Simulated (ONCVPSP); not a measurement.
# Logarithmic derivatives: Pd (Z = 46), ONCV

| Quantity | Value |
| --- | --- |
| Element | Pd |
| Generator | ONCVPSP 4.0.1 |
| Type | optimised norm-conserving Vanderbilt (ONCV) |
| Functional | PBEsol |
| Relativity | scalar-relativistic |
| Frozen core | [Ar] 3d10 |
| Valence charge | 18 |
| Reference configuration | 4s2 4p6 4d10 |
| Partial waves | 4s: rc 0.95 bohr, ncon 4, nbas 9, qcut 6.2 1/bohr, 2 projectors, debl 1.7 Ha; 4p: rc 1.35 bohr, ncon 4, nbas 8, qcut 12.7 1/bohr, 3 projectors, debl 3.4 Ha; 4d: rc 2.00 bohr, ncon 3, nbas 7, qcut 6.6 1/bohr, 1 projector |
| Local potential | polynomial inside 0.85 bohr (lpopt 5, dvloc0 1 Ha) |
| Core correction | none |

In the s channel the program set the typed energies aside and used -3.133, 0.250 Ha.

The phase is arctan(r·R′/R) of the radial function R(r), unwrapped; energies in Ha, scanned from -5 to 5 Ha. A pole is an energy at which the radial function vanishes at the test radius. The pseudo phase is shifted by a multiple of π to meet the all-electron one at the reference energy, and phase errors are pseudo minus all-electron; the curves can meet again beyond the range given. Levels narrower than the energy grid can be missing from the lists of poles.

Question: For each channel, where are the poles, and over which energies does the pseudopotential scatter like the atom?

Answer:

```tsv
channel	radius (bohr)	reference energy (Ha)	poles, all-electron	poles, pseudo	unbroken range about the reference energy with phases within 0.05 rad	phase error 1 Ha above the reference energy (rad)
s	0.97	-3.13	4.18	4.12	the whole range	-0.000
p	1.37	-1.88	-0.35	-0.35	the whole range	-0.000
d	2.03	-0.15	0.30	0.31	below 1.2	+0.019
```

Phases in the s channel:

```json
{"E (Ha)": "-4.96", "all-electron": "-0.438", "pseudo": "-0.438"}
{"E (Ha)": "-4.48", "all-electron": "-0.650", "pseudo": "-0.650"}
{"E (Ha)": "-4.00", "all-electron": "-0.823", "pseudo": "-0.823"}
{"E (Ha)": "-3.52", "all-electron": "-0.959", "pseudo": "-0.959"}
{"E (Ha)": "-3.04", "all-electron": "-1.066", "pseudo": "-1.066"}
{"E (Ha)": "-2.56", "all-electron": "-1.150", "pseudo": "-1.150"}
{"E (Ha)": "-2.08", "all-electron": "-1.218", "pseudo": "-1.218"}
{"E (Ha)": "-1.60", "all-electron": "-1.273", "pseudo": "-1.273"}
{"E (Ha)": "-1.12", "all-electron": "-1.319", "pseudo": "-1.319"}
{"E (Ha)": "-0.64", "all-electron": "-1.358", "pseudo": "-1.358"}
{"E (Ha)": "-0.16", "all-electron": "-1.391", "pseudo": "-1.391"}
{"E (Ha)": "0.32", "all-electron": "-1.420", "pseudo": "-1.420"}
{"E (Ha)": "0.80", "all-electron": "-1.446", "pseudo": "-1.446"}
{"E (Ha)": "1.28", "all-electron": "-1.468", "pseudo": "-1.468"}
{"E (Ha)": "1.76", "all-electron": "-1.489", "pseudo": "-1.489"}
{"E (Ha)": "2.24", "all-electron": "-1.508", "pseudo": "-1.508"}
{"E (Ha)": "2.72", "all-electron": "-1.525", "pseudo": "-1.525"}
{"E (Ha)": "3.20", "all-electron": "-1.541", "pseudo": "-1.542"}
{"E (Ha)": "3.68", "all-electron": "-1.556", "pseudo": "-1.557"}
{"E (Ha)": "4.16", "all-electron": "-1.570", "pseudo": "-1.572"}
{"E (Ha)": "4.64", "all-electron": "-1.584", "pseudo": "-1.587"}
```

Run time: the ONCVPSP run behind this took 3.6 s of wall time on one thread (processor not recorded).
